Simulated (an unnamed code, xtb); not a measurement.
# Relative energy of two structures of CH2BrClGe

Structure a is a singlet given by its coordinates and structure b is `[CH2]=[Ge]([Cl])[Br]`, a singlet. Both are isolated molecules in the gas phase, relaxed with PBE0-D3(BJ)/pcseg-1.

a (Å):

```
atom    x (Å)    y (Å)    z (Å)
   C  -0.3135   0.9315  -0.3231
  Br  -2.3895  -0.9174   1.4000
  Cl  -1.3129   0.9297  -1.8408
  Ge  -0.5631  -1.0721  -0.1121
   H  -0.7985   1.5862   0.4046
   H   0.6873   1.2842  -0.5884
```

Close contacts (Å): C1–Cl3 1.82, C1–Ge4 2.03, Br2–Ge4 2.38, Cl3–Ge4 2.75, C1–H5 1.09, C1–H6 1.09.

b (Å):

```yaml
atoms:
  - { symbol: C, position_ang: [-1.5898, -1.6295, -0.0068] }
  - { symbol: Br, position_ang: [1.5205, 0.1985, 0.2318] }
  - { symbol: Cl, position_ang: [0.9400, -2.3383, -2.2503] }
  - { symbol: Ge, position_ang: [0.0383, -1.3221, -0.6036] }
  - { symbol: H, position_ang: [-1.9628, -1.0601, 0.8395] }
  - { symbol: H, position_ang: [-2.2016, -2.3843, -0.4929] }
```

Estimate which is lower in electronic energy at CCSD(T)/def2-SVP + ΔMP2/def2-TZVPP, and by roughly how much.

The CCSD(T)/def2-SVP + ΔMP2/def2-TZVPP calculation puts structure b lower, by 0.070 eV.

Level by level:

| level | geometry | E(b) − E(a) (eV) | departure from the last row (eV) | job, with rough time for the two |
| --- | --- | --- | --- | --- |
| PBE0-D3(BJ)/pcseg-1 | PBE0-D3(BJ)/pcseg-1 | +0.142 | +0.212 | optimisation, 3.2 min |
| HF/def2-SVP | PBE0-D3(BJ)/pcseg-1 | +0.143 | +0.213 | part of the CCSD(T) run |
| MP2/def2-SVP | PBE0-D3(BJ)/pcseg-1 | −0.202 | −0.132 | part of the CCSD(T) run |
| CCSD(T)/def2-SVP | PBE0-D3(BJ)/pcseg-1 | −0.078 | −0.009 | single point |
| CCSD(T)/def2-SVP + ΔMP2/def2-TZVPP | PBE0-D3(BJ)/pcseg-1 | −0.070 |  | single point, 2 min |

PBE0-D3(BJ)/pcseg-1, HF/def2-SVP put the two in the other order. The largest departure from CCSD(T)/def2-SVP + ΔMP2/def2-TZVPP is that of HF/def2-SVP, 0.213 eV. Levels run at GFN2-xTB geometries aren't shown. The last row adds to CCSD(T) the change of the MP2 difference between the two basis sets, here +0.009 eV.

With harmonic frequencies from PBE0-D3(BJ)/pcseg-1 (ideal gas, rigid rotor, one conformer each, 298.15 K, 1 atm): the zero-point term adds −0.051 eV; ΔH is −0.111 and ΔG −0.121 eV.

The correlated steps freeze 24 core orbitals; the filled d shell of Br and Ge is correlated, in a basis made for valence electrons. Mirror images aren't counted in ΔG. Run with the unnamed code; the last row on 1 thread of Intel(R) Xeon(R) Processor @ 2.50GHz (Skylake/Cascade Lake) on a shared host.
